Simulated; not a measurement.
**Redistribution: Ga(CH3)(NH2)2 + GaH2(NH2) → Ga(NH2)3 + GaH2(CH3)**

Species: Ga(CH3)(NH2)2, singlet; GaH2(NH2), singlet; Ga(NH2)3, singlet; GaH2(CH3), singlet. The partners trade CH3 for NH2; both sit on Ga, so the bond types are kept.

Shapes, held fixed at every level: PBE0-D4/def2-TZVP. Programs: an electronic-structure code. Electronic energies: no zero-point or thermal term.

Problem. Estimate ΔE of this reaction.

Solution. The highest level, CCSD(T)/def2-TZVPP, gives ΔE = +31.5 kJ/mol; the levels span +30.1 to +34.8. The column of differences is taken from that level and isn't an error. No measured value is set beside it here. Relativity is left out for Ga. Outer-core shells of Ga are correlated, in sets that cover them unevenly.

```json
{"level": "PBE-D4/def2-TZVPP", "kind": "GGA", "ΔE (kJ/mol)": "+34.8", "less CCSD(T)/def2-TZVPP": "+3.3"}
{"level": "r2SCAN-D4/def2-TZVPP", "kind": "meta-GGA", "ΔE (kJ/mol)": "+34.3", "less CCSD(T)/def2-TZVPP": "+2.8"}
{"level": "B3LYP-D4/def2-TZVPP", "kind": "global hybrid", "ΔE (kJ/mol)": "+33.1", "less CCSD(T)/def2-TZVPP": "+1.6"}
{"level": "BHLYP-D4/def2-TZVPP", "kind": "global hybrid", "ΔE (kJ/mol)": "+30.1", "less CCSD(T)/def2-TZVPP": "-1.4"}
{"level": "MP2/def2-TZVPP", "kind": "perturbation theory", "ΔE (kJ/mol)": "+31.9", "less CCSD(T)/def2-TZVPP": "+0.4"}
{"level": "CCSD/def2-TZVPP", "kind": "coupled cluster or CI", "ΔE (kJ/mol)": "+30.2", "less CCSD(T)/def2-TZVPP": "-1.3"}
{"level": "CCSD(T)/def2-TZVPP", "kind": "coupled cluster or CI", "ΔE (kJ/mol)": "+31.5", "less CCSD(T)/def2-TZVPP": "0.0"}
```

Time and hardware: 22 timed runs behind this (inputs of 6 to 11 atoms) took 0.4 to 81 s of wall time each (median 2.2 s), on 2 to 4 threads of AMD EPYC 9R45 (where recorded). For example: PBE-D4/def2-TZVPP single point (4 runs, 6 to 11 atoms), 0.4 to 1.8 s each on 2 to 4 threads; PBE0-D4/def2-TZVP vibrational analysis (2 runs, 6 to 10 atoms), 11 to 81 s each on 4 threads. This isn't a like-for-like benchmark. Some hosts were shared with other jobs. The program was a development build.
